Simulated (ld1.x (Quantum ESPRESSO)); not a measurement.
Building the TM potential for actinium (Ac) (BP86, fully relativistic).

* Element: Ac (Z = 89)
* Generator: ld1.x (Quantum ESPRESSO) 7.5
* Type: norm-conserving Troullier–Martins (Kleinman–Bylander form)
* Functional: BP86
* Relativity: fully relativistic
* Frozen core: [Rn]
* Valence charge: 3
* Reference configuration: 5f0 6d1 7s1 7p1
* Partial waves: 7s (bound): rc 3.65 bohr; 7p (bound): rc 3.25 bohr; 6d (bound): rc 4.20 bohr; 5f (bound, empty): rc 1.30 bohr
* Local potential: the f channel
* Core correction: a·sin(br)/r model core, default radius (core density twice the valence density)

Open shells are filled in proportion to 2j + 1 (rel_dist='average').

Poles of the logarithmic derivatives, all-electron (AE) and pseudo (PS). s: poles at 0.2, 3.2 (AE) and 0.2, 1.6, 4.6 (PS) Ry. p1/2: poles at -1.9, 0.7, 3.9 (AE) and 0.7, 3.2 (PS) Ry. p3/2: poles at -1.4, 1.0, 4.4 (AE) and -1.1, 1.0, 3.3 (PS) Ry. d3/2: poles at -0.1, 2.2 (AE) and -0.1, 2.2 (PS) Ry. d5/2: poles at -0.0, 2.3 (AE) and -0.0, 2.2 (PS) Ry. f5/2: poles at -0.1, 1.6, 4.3 (AE) and -0.0, 1.6, 4.3 (PS) Ry. f7/2: poles at -0.0, 1.6, 4.3 (AE) and -0.0, 1.6, 4.3 (PS) Ry. Test radius 4.56 bohr.

- Cutoffs needed: 21 Ry and 30 Ry (the cutoffs (Ry, on a coarse ladder) from which the occupation-weighted sum of valence levels, in a spherical-Bessel basis at the reference potential, stays within 10 and 1 mRy of its value at 400 Ry) The cutoffs count occupied waves only; the empty 5f level needs 90 Ry at the loose tolerance.
- Ghost test: ghost states, extra bound levels that the all-electron valence spectrum of the same l lacks: s at -380.8 eV, p1/2 at -143.1 eV, s at -92.4 eV, p3/2 at -67.0 eV, d5/2 at -36.7 eV and 3 more; a true bound ghost makes a file unfit for plane-wave use (spherical-Bessel basis up to 400 Ry, 20 bohr box)
- Configuration tests: 2 of 7 tests not solved or not reliable; not counted: 5f1 6d0 7s2 7p0 (solver errors, printed error -13.0 eV); 5f1 6d0 7s1 7p0 (pseudo-atom not self-consistent, printed error -46 meV)

The calculation behind this needed 11 s on one thread (processor not recorded).
